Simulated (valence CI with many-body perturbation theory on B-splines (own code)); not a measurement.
Values are calculated unless marked as measured or tabulated.
Hyperfine factors and g values of Ts⁶⁷⁺

Level of theory: configuration interaction combined with many-body perturbation theory (CI+MBPT): four valence electrons over a frozen Dirac-Fock core [Kr] 4d10, radial functions for each j: 8 s, 8 p, 9 d, 9 f, 6 g, 3 h, 2 i, with the one-electron correlation potential Σ1 (screened to all orders), the two-electron term Σ2, the three-electron term Σ3, Breit, model QED; selected single and double excitations, second order for the rest, scaled by the run's own slope (own B-spline code, finite nucleus).

The last digits are not significant, and no measured levels were compared; by estimate large intervals hold to a few tenths of a per cent, small ones and those within an open d or f shell to about a per cent. Only levels of the ground parity were solved; by the run's estimate the other parity begins above the list, which can be wrong where configurations are misplaced. The start configuration was taken from a lighter ion of the sequence.

A/g_I is the dipole constant over the nuclear g factor μ/I (μ in nuclear magnetons, uniformly magnetised nucleus), B/Q the quadrupole constant per barn. Both hold the static response of the core; the bare values leave it out. Large factors of s and p1/2 electrons are usually good to 5 to 10 %; those of open d and f shells near neutrality can be off by tens of per cent, and small factors of p3/2, d and f electrons come from cancelling terms and can be off by a factor of two or in sign, in half-filled shells by more. B is blank for J = 1/2, where it vanishes, and for nearly pure S terms. Energies count from the lowest level. Levels with J = 0 are left out.

Levels are named by their leading jj configuration (3d3/2^4 stands for four electrons in 3d with j = 3/2), which in mixed levels can hold well under half, so a name can repeat and another be missing. Letters in brackets count levels of one name in rising energy.

| Level | E (eV) | g | A/g_I (MHz) | A/g_I bare | B/Q (MHz/b) | B/Q bare |
| --- | --- | --- | --- | --- | --- | --- |
| (4f5/2^4) J=4 | 0.00 | 0.804 | 35400 | 35100 | -31000 | -27600 |
| (4f5/2^4) J=2 | 7.79 | 0.845 | 34400 | 34600 | 24500 | 21800 |
| (4f5/2^3 4f7/2) J=5 [a] | 50.55 | 0.950 | 27000 | 27600 | -21500 | -19200 |
| (4f5/2^3 4f7/2) J=4 [a] | 54.73 | 0.935 | 28600 | 29400 | -26800 | -23400 |
| (4f5/2^3 4f7/2) J=1 [a] | 57.02 | 0.291 | 67400 | 64100 | 5540 | 4790 |
| (4f5/2^3 4f7/2) J=6 [a] | 57.88 | 0.956 | 27100 | 27900 | 856 | 494 |
| (4f5/2^3 4f7/2) J=7 | 58.51 | 0.969 | 26600 | 27600 | 21700 | 18500 |
| (4f5/2^3 4f7/2) J=8 | 58.94 | 0.979 | 26100 | 27200 | 43100 | 36900 |
| (4f5/2^3 4f7/2) J=3 [a] | 59.05 | 0.925 | 29400 | 30200 | -27300 | -23800 |
| (4f5/2^3 4f7/2) J=2 [a] | 59.67 | 0.789 | 37000 | 36700 | -11400 | -9670 |
| (4f5/2^3 4f7/2) J=3 [b] | 60.84 | 1.074 | 19900 | 21400 | 30600 | 26800 |
| (4f5/2^3 4f7/2) J=2 [b] | 63.05 | 1.247 | 10500 | 13500 | -12800 | -11900 |
| (4f5/2^3 4f7/2) J=5 [b] | 65.85 | 1.028 | 23000 | 24300 | 7580 | 5740 |
| (4f5/2^3 4f7/2) J=4 [b] | 70.60 | 1.087 | 19500 | 21200 | 37300 | 32100 |
| (4f5/2^3 4f7/2) J=1 [b] | 74.76 | 1.489 | -6310 | -2550 | 9760 | 8380 |
| (4f5/2^3 4f7/2) J=6 [b] | 78.63 | 1.023 | 23500 | 24900 | 44900 | 38600 |
| (4f5/2^3 4f7/2) J=4 [c] | 79.18 | 1.043 | 22100 | 23600 | 16100 | 13900 |
| (4f5/2^3 4f7/2) J=3 [c] | 83.79 | 1.102 | 18400 | 20100 | 8260 | 6880 |
| (4f5/2^3 4f7/2) J=5 [c] | 83.99 | 1.054 | 22000 | 23800 | 71900 | 63000 |
| (4f5/2^3 4f7/2) J=2 [c] | 84.20 | 1.199 | 11800 | 14100 | 33600 | 29500 |
| (4f5/2^2 4f7/2^2) J=6 [a] | 105.01 | 1.026 | 22300 | 23400 | -12500 | -11200 |
| (4f5/2^2 4f7/2^2) J=7 [a] | 109.37 | 1.038 | 22100 | 23500 | 4470 | 3480 |
| (4f5/2^2 4f7/2^2) J=8 [a] | 110.85 | 1.046 | 22000 | 23500 | 21600 | 18100 |
| (4f5/2^2 4f7/2^2) J=5 [a] | 112.00 | 1.080 | 19200 | 20700 | -11500 | -10500 |
| (4f5/2^2 4f7/2^2) J=4 [a] | 112.05 | 0.989 | 25500 | 26700 | -26000 | -22400 |
| (4f5/2^2 4f7/2^2) J=2 [a] | 113.42 | 0.980 | 25600 | 26600 | 3920 | 3100 |
| (4f5/2^2 4f7/2^2) J=3 [a] | 114.02 | 0.963 | 26500 | 27300 | -19500 | -17000 |
| (4f5/2^2 4f7/2^2) J=9 | 115.58 | 1.025 | 23000 | 24300 | 60100 | 52100 |
| (4f5/2^2 4f7/2^2) J=1 [a] | 115.64 | 0.996 | 25200 | 26400 | -3610 | -3310 |
| (4f5/2^2 4f7/2^2) J=2 [b] | 115.94 | 1.325 | 4280 | 7260 | 4870 | 4230 |
| (4f5/2^2 4f7/2^2) J=8 [b] | 116.63 | 1.006 | 24000 | 25200 | 32100 | 28300 |
| (4f5/2^2 4f7/2^2) J=4 [b] | 117.44 | 1.202 | 11800 | 14000 | 9690 | 7660 |
| (4f5/2^2 4f7/2^2) J=6 [b] | 118.73 | 1.018 | 23500 | 24700 | -57.9 | -56.8 |
| (4f5/2^2 4f7/2^2) J=4 [c] | 119.05 | 1.101 | 17300 | 18700 | 19800 | 17300 |
| (4f5/2^2 4f7/2^2) J=5 [b] | 119.12 | 1.019 | 23900 | 25300 | -7460 | -6520 |
| (4f5/2^2 4f7/2^2) J=2 [c] | 119.31 | 0.718 | 42200 | 41700 | 2050 | 2290 |
| (4f5/2^2 4f7/2^2) J=7 [b] | 120.32 | 1.022 | 23600 | 25000 | 19900 | 17400 |
| (4f5/2^2 4f7/2^2) J=3 [b] | 120.41 | 1.162 | 13900 | 15700 | 14000 | 12300 |

Cost: the calculation behind this took 3.5 min on one thread of Intel Xeon at 2.3 GHz. The host was shared with other jobs, which can slow a run.
